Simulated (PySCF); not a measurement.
## Ionisation energy of Po²⁺ by level of theory

Po²⁺ [Xe] 4f14 5d10 6s2 6p2 (3P) → Po³⁺ [Xe] 4f14 5d10 6s2 6p1 (2P), as a difference of total energies. Computed with PySCF 2.14 in aug-cc-pwCVQZ-PP with ECP60MDF, with scalar relativity through the core potential. Correlated levels: valence: 5s2 5p6 5d10 frozen; valence and next inner shell: nothing frozen outside the core potential. The calculations carry no spin-orbit coupling.

| method | ionisation energy (eV) |
| --- | --- |
| UHF | 25.599 |
| LDA | 26.355 |
| PBE | 26.113 |
| PBE0 | 26.179 |
| r2SCAN | 26.272 |
| MP2 (valence) | 25.925 |
| SCS-MP2 (valence) | 25.868 |
| MP2 (valence and next inner shell) | 26.281 |
| SCS-MP2 (valence and next inner shell) | 26.130 |

Task: How much does correlation contribute at MP2 (valence and next inner shell)?

Result: 26.281 − (25.599) = 0.682 eV, measured against UHF.

Spin-orbit coupling is strong in these open shells (close to jj coupling). The scalar numbers leave it out and a first-order estimate fails, so it can dominate the gap to the real levels.

For comparison: 27.3 ± 0.7 eV (semi-empirical (NIST evaluation); NIST Atomic Spectra Database, ionization energies).
